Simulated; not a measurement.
Gas-phase electronic energies from the program, PBE0-D4/def2-TZVP geometries. CCSD(T)/CBS is the MP2 limit (def2-TZVPP, def2-QZVPP) plus CCSD(T) − MP2 in def2-TZVPP, frozen cores. This one scheme is used for every species. Elements past krypton have def2 core potentials. For In outer-core shells are correlated without core-valence functions, which leaves a few kJ/mol of doubt a bond. One conformer a species, not always the lowest.

Reaction (ligand exchange at the In–N bond): `C[CH2][In]([NH2])[SH]` + H–F → `C[CH2][In]([F])[SH]` + NH₃

```tsv
level	ΔE (eV)
SCS-MP2/def2-TZVPP	-0.59
MP2/def2-QZVPP	-0.54
```

Task: What does CCSD(T)/CBS give? (Estimate.)

Result: Computed: -0.59 eV. The listed levels differ from it by 0.00, 0.05 eV.

Largest T1 diagnostic among the species: 0.014.

From PBE to PBE0 (25 % exact exchange), in def2-TZVPP and without D4, ΔE moves by +0.05 eV. In def2-TZVPP, CCSD(T) changes the Hartree–Fock value by +0.21 eV (the triples alone add +0.02 eV) and MP2 changes it by +0.26 eV. The D4 term adds +0.07 eV with B3LYP and +0.04 eV with PBE0; it sums over pairs of atoms, weighted by their polarisabilities, and B3LYP, whose exchange is more repulsive, gets the larger term.

B3LYP here is the variant with VWN-RPA as its local correlation; programs differ in this.

CCSD(T)/CBS has its own doubt, a few kJ/mol and more with outer-core shells, so smaller differences from it don't rank the levels.

Wall times of runs on species here (2 to 13 atoms): PBE0-D4/def2-TZVPP single point (4 runs), 0.15 to 7 s each on 2 to 4 threads, plus one NVIDIA H100 GPU for one of the runs; PBE0-D4/def2-TZVP relaxation (4 runs), 0.76 s to 4.1 min each on 2 to 4 threads, plus one NVIDIA H100 GPU for one of the runs. The processor was AMD EPYC 7R13 (where recorded). Some hosts and some GPUs were shared with other jobs. The program was a development build.
